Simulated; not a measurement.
All-electron atom: the thorium ion Th78+ in [Ne] 3s2.

Method: non-relativistic Kohn-Sham, PBE, spin-polarised, spherical densities, point nucleus; relativity is left out, which matters for an element this heavy; computed with a radial shooting solver on a logarithmic mesh with Libxc functionals.

Energy parts (hartree):
total: -16169.8514
kinetic: 16169.3431
electron-nucleus: -33247.8424
Hartree: 1069.4404
exchange-correlation: -160.7925

Orbitals (lengths in bohr, moments of r in powers of bohr):
\begin{tabular}{lrrr}
orbital & occ. & eigenvalue (hartree) & <r^4> \\ \hline
1s & 2 & -3797.826 & 3.570e-07 \\
2s & 2 & -864.5008 & 0.00005222 \\
2p & 6 & -848.0570 & 0.00003211 \\
3s & 2 & -367.3352 & 0.001241 \\
\end{tabular}

The highest occupied level is 3s at -9995.7 eV. The electron density at the nucleus is 5.265e+05 e/bohr^3. For comparison, the ionisation energy in NIST's Atomic Spectra Database is 11340 eV (theoretical). In exact Kohn-Sham theory the highest level is minus the ionisation energy, but local and semilocal functionals leave it too shallow, through self-interaction and a potential that decays too fast; potentials with the right tail come closer. Virial ratio -V/T = 2.00003.

Timing: the calculation behind this took 0.06 s on one thread (processor not recorded).
